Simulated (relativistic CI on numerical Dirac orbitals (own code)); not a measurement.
**Level scheme of Fr IV**

Method of calculation: Dirac-Coulomb-Breit CI, separate exchange-only KLI orbitals for each configuration, model QED (radiative potential, 1s self-energy scaled to tabulated hydrogen-like ionisation energies), valence Slater integrals scaled by 0.85, P86 correlation energy added to each configuration (own radial code, finite nucleus).

Configurations in the expansion (outside the closed core [Xe] 4f14 5d10): 6s²6p⁴, 6s²6p³6d, 6s6p⁵, 6p⁶, 6s²6p³6f, 6s²6p³7s, 6s²6p³5f, 6s6p⁴6d, 6s²6p³7p, 6s²6p³8s, 6s²6p³7d, 6s6p⁴6f, 6s²6p³8p, 6s²6p²6d², 6s²6p6d³, 6s²6p6d²6f, 6s²6p6d²7s, 6s²6p5f6d², 6s6p²6d³. Double excitations out of closed p, d and f shells are left out; levels of such configurations are missing from the list, as are those of other unlisted configurations, and high levels can miss mixing partners. These lack a partner that the ground configuration has and come out too high: 6s²6p³7p, 6s²6p³8s, 6s²6p³7d, 6s6p⁴6f, 6s²6p³8p.

The lowest level is 6s²6p⁴ ³P2, with 74 % of that term; Hund's rules for 6s²6p⁴ give ³P with J = 2, in agreement.

```tsv
No.	Configuration	Term	J	E (cm⁻¹)	%	Next component (%)	Landé g
1	6s²6p⁴	³P	2	0.0	74	24 ¹D	1.375
2	6s²6p⁴	¹S	0	12029.5	51	47 ³P	
3	6s²6p⁴	³P	1	40229.1	98	1 6s6p⁴6d ³P	1.501
4	6s²6p⁴	¹D	2	46685.0	73	24 ³P	1.126
5	6s²6p⁴	³P	0	93888.9	51	46 ¹S	
6	6p³(2P°)6d	³D°	2	132742.5	27	26 ³F°	1.122
7	6p³(4S°)6d	⁵D°	1	134366.2	38	23 ³P°	1.237
8	6p³(4S°)6d	⁵D°	3	134906.6	36	26 ³F°	1.258
9	6p³(4S°)6d	⁵D°	0	135951.2	48	42 ³P°	
10	6p³(2P°)6d	³P°	2	136812.4	29	25 ³D°	1.303
11	6p³(4S°)6d	⁵D°	4	137278.5	45	38 ³F°	1.323
12	6p³(4S°)7s	⁵S°	2	144177.9	39	37 ³P°	1.615
13	6p³(4S°)7s	³S°	1	144262.7	21	17 ³D°	1.243
14	6p³(4S°)6d	³D°	3	151984.7	27	24 ³G°	1.105
15	6p³(4S°)6d	³D°	1	156415.4	28	16 ³P°	1.123
16	6s6p⁵	³P°	2	158268.0	47	25 6s²6p³6d ⁵D°	1.448
17	6p³(2D°)5f	³G	3	162795.5	32	30 ³F	0.994
18	6p³(4S°)5f	⁵F	4	164379.0	38	26 ³G	1.200
19	6p³(4S°)6d	³D°	1	165301.9	29	20 ⁵D°	1.091
20	6p³(4S°)5f	⁵F	2	166662.1	45	22 ³D	0.973
21	6p³(4S°)5f	⁵F	5	166928.1	45	37 ³G	1.261
22	6p³(4S°)5f	⁵F	1	168006.9	50	37 ³D	0.317
23	6p³(2P°)5f	³D	3	168349.1	32	29 ³F	1.188
24	6p³(2D°)6d	¹S°	0	171862.5	37	34 ⁵D°	
25	6p³(2D°)6d	³F°	2	172262.8	47	31 ³D°	0.996
26	6p³(2D°)6d	³F°	3	173262.6	50	37 ⁵D°	1.255
27	6p³(2D°)6d	³D°	1	174612.3	54	17 6s6p⁵ ³P°	0.944
28	6p³(4S°)6d	⁵D°	4	175069.9	42	37 ³G°	1.246
29	6p³(4S°)5f	³F	4	176020.4	35	25 ¹G	1.062
30	6p³(2D°)6d	³D°	3	176339.0	66	27 ³G°	1.160
```

Energies count from the lowest computed level; ° marks odd parity. Percentages are summed over parent terms; the parents shown are those of the largest component, closed shells are left out there.

The mean weight of the leading LS term, summed over parents, in these 30 levels is 44 %, and that of the leading jj configuration (from the same eigenvectors) 79 %, so jj coupling describes them better and the LS labels are nominal.

For a near-neutral ion this model can misplace configurations by up to about 10,000 cm⁻¹ (more where the count of f electrons changes) and terms by 10 to 25 % of their spread. Rates follow the energies as ν³ (E1, M1) or ν⁵ (E2), so they and the lifetimes can be off by large factors. The fine structure of a lone outer electron comes out too small, for d and f at times inverted, and misplaced configurations move strength between like terms.

LS names give the leading component of a level, which can be under half, so a name can repeat, a term be missing and a line seem to break the LS rules.

Time and hardware: the calculation behind this took 4.8 s of wall time on one thread of Arm Neoverse N1. The host was shared with other jobs, which can slow a run.
